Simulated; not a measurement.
Two structures of CH₇FOSi, closed shell, reached by relaxing down either side of one saddle point (PBE0-D4/def2-TZVP). Energies are electronic, without zero-point energy. Basis: def2-TZVPP and def2-QZVPP; cores frozen in the correlated methods. Extrapolation: Hartree–Fock as exp(−7.88 √X), correlation as X^−2.97. First:

| atom | x (Å) | y (Å) | z (Å) |
| --- | --- | --- | --- |
| Si1 | -1.2670 | 0.3222 | 0.8646 |
| F2 | -0.4432 | 1.6927 | 0.8511 |
| O3 | -0.8221 | -0.6391 | -0.3633 |
| C4 | 0.4102 | -1.3223 | -0.4617 |
| H5 | -2.6913 | 0.6451 | 0.6620 |
| H6 | -0.9662 | -0.3189 | 2.1680 |
| H7 | 1.5081 | 2.0983 | -0.8686 |
| H8 | 2.0676 | 2.0549 | -1.3616 |
| H9 | 0.2737 | -2.1811 | -1.1202 |
| H10 | 0.7521 | -1.6820 | 0.5155 |
| H11 | 1.1780 | -0.6697 | -0.8856 |

Second:

```xyz
11
angstrom
Si -1.1072 0.8769 0.0792
F 2.4932 1.0207 -0.0816
O -0.7495 -0.5421 -0.6394
C 0.1543 -1.5022 -0.1265
H -2.2440 1.4723 -0.6544
H -1.4097 0.7030 1.5247
H 1.6574 1.4249 -0.1040
H 0.0395 1.8459 -0.0021
H 0.0332 -2.4186 -0.7050
H -0.0556 -1.7232 0.9259
H 1.1881 -1.1577 -0.2170
```

Question: Which bonds change from the first to the second?

Answer: CH₅FOSi ([CH3][O][SiH2][F]) + H₂ → CH₆OSi ([CH3][O][SiH3]) + HF; bonds formed: Si1–H8, F2–H7; bonds broken: Si1–F2, H7–H8.

Question: Give the saddle point's structure and its height above each. (An estimate is asked for; the value comes from the calculation.)

Answer: By the calculation: 257.3 kJ/mol above the first and 128.7 kJ/mol above the second (CCSD(T) at an estimated basis limit (MP2 extrapolated from triple and quadruple zeta, plus CCSD(T) − MP2 in triple zeta)).
```xyz
11
angstrom
Si -0.6304 0.8891 0.1370
F 1.3396 0.7898 0.3924
O -0.6454 -0.6059 -0.4967
C 0.2054 -1.6895 -0.1860
H -1.8379 1.4363 -0.5332
H -0.7722 1.0737 1.5951
H 0.9214 1.7821 -0.1148
H 0.1548 2.2744 -0.4641
H -0.1434 -2.5544 -0.7521
H 0.1698 -1.9282 0.8813
H 1.2382 -1.4673 -0.4589
```

No T1 diagnostic of these runs exceeds 0.013.

Labels in which every atom is bracketed show which atoms are joined, not bond orders.

For scale, one of the runs: CCSD(T)/def2-TZVPP, 233 basis functions, launched by `dft run in.yaml --threads 4 --pin off --events-out ev --progress --plain --max-ram 9574MiB`. Time: 92 s of wall clock on 4 CPU threads of an Arm Neoverse V1; the host was shared. Peak host memory: 4.2 GiB.
